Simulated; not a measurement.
A set of 12 reactions (ligand exchange), with CCSD(T)/CBS values in kJ/mol:

```
                                                                             reaction      ΔE
                                `S[SiH2]CCl` + `O[SiH2]O` → `O[SiH2]O[SiH2]S` + `CCl`  -122.8
             `N[SiH2][CH2][GeH3]` + `[OH][GeH3]` → `N[SiH2][O][GeH3]` + `[CH3][GeH3]`  -117.4
             `N[SiH]([SiH3])O[SiH3]` + `CCB(O)S` → `CCB(S)O[SiH3]` + `N[SiH2]O[SiH3]`   -93.5
                                  `FC#[C][GeH3]` + `CC#CS` → `CC#C[S][GeH3]` + `C#CF`   -27.2
              `N[SiH2]S[SiH2]N` + `N[Si](O)(F)F` → `N[SiH2]O[Si](N)(F)F` + `N[SiH2]S`   -47.3
                          `CC(C)=CBF` + `N[CH2][SnH3]` → `FBN[CH2][SnH3]` + `C=C(C)C`  -113.5
                         `[OH][GeH2][OH]` + `O[SiH2]O` → `O[SiH2][O][GeH2][OH]` + H₂O   -21.0
            `[F][Ga]([Cl])[GeH3]` + `[SH][GeH3]` → `[GeH3][S][GeH3]` + `[F][GaH][Cl]`    -2.3
                                 `N#[C][In]([F])[F]` + HI → `[F][In]([F])[I]` + `C#N`  -122.3
                            `BC1(C)CC1` + `CCN[SiH2]Cl` → `BN(CC)[SiH2]Cl` + `CC1CC1`  -111.2
                     `BCCl` + `[CH3][GeH]([NH2])[F]` → `B[NH][GeH]([CH3])[F]` + `CCl`  -139.7
`OB(O)[O][GeH3]` + `[CH3][Al]([CH3])[OH]` → `[CH3][Al]([CH3])[O]B(O)O` + `[OH][GeH3]`     2.6
```

Calculated with an electronic-structure code (gas phase, PBE0-D4/def2-TZVP geometries, no zero-point term in ΔE). CCSD(T)/CBS is the MP2 limit (def2-TZVPP, def2-QZVPP) plus CCSD(T) − MP2 in def2-TZVPP, frozen cores. This one scheme is used for every species. Functionals use def2-TZVPP. Elements past krypton have def2 core potentials. For Ga, Ge, I, In, Sn outer-core shells are correlated without core-valence functions, which leaves a few kJ/mol of doubt a bond. Scalar relativity is left out up to krypton. One conformer a species, not always the lowest.

Problem. Give the mean, mean absolute and largest difference (level minus CCSD(T)/CBS, kJ/mol) for: PBE-D4, r2SCAN-D4, PBE0-D4, ωB97X-V, PBE, r2SCAN, HF/def2-TZVPP, MP2/def2-TZVPP, SCS-MP2/def2-TZVPP, CCSD/def2-TZVPP, MP2/def2-QZVPP, SCS-MP2/def2-QZVPP, HF/CBS(def2), CCSD/CBS(def2). (An estimate is asked.)

Solution. The program gave:
```
             level  mean  mean absolute  largest
            PBE-D4   7.3            8.3     29.2
         r2SCAN-D4   1.8            2.5      9.0
           PBE0-D4   4.3            5.3     19.9
           ωB97X-V   1.7            2.4      8.2
               PBE   8.1            8.6     27.9
            r2SCAN   2.1            2.7      8.8
     HF/def2-TZVPP  -7.7            9.5    -27.1
    MP2/def2-TZVPP  -0.7            3.3     -7.8
SCS-MP2/def2-TZVPP  -1.6            4.7    -12.3
   CCSD/def2-TZVPP   0.0            3.7     14.1
    MP2/def2-QZVPP  -1.6            2.4     -8.8
SCS-MP2/def2-QZVPP  -2.5            3.5    -13.1
      HF/CBS(def2)  -8.8           10.4    -30.1
    CCSD/CBS(def2)  -1.0            1.7     -5.1
```

The largest T1 diagnostic in the set is 0.017, for `N#[C][In]([F])[F]` (customary mark 0.02).

CCSD(T)/CBS is a level of theory with its own doubt, and the functionals carry their triple-zeta basis error, so these figures describe this set and don't rank the functionals.

Wall times of runs on species here (2 to 15 atoms): PBE-D4/def2-TZVPP single point (45 runs), 0.25 to 7 s each on 2 to 4 threads, plus one NVIDIA H100 GPU for 6 of the runs; r2SCAN-D4/def2-TZVPP single point (45 runs), 0.45 to 11 s each on 2 to 4 threads, plus one NVIDIA H100 GPU for 6 of the runs; wB97X-V/def2-TZVPP single point (45 runs), 0.5 to 18 s each on 2 to 4 threads, plus one NVIDIA H100 GPU for 6 of the runs; MP2/def2-QZVPP single point (38 runs), 4 to 55 s each on 2 to 4 threads, plus one NVIDIA H100 GPU for 7 of the runs; PBE0-D4/def2-TZVP relaxation (45 runs), 0.8 s to 1.9 min each on 2 to 4 threads, plus one NVIDIA H100 GPU for 7 of the runs; PBE0-D4/def2-TZVP vibrational analysis (33 runs), 0.8 s to 5.7 min each on 2 to 4 threads. They ran on various AMD EPYC, Arm Neoverse and Intel Xeon processors (where recorded). Some hosts and some GPUs were shared, so the times are rough. The program was a development build.
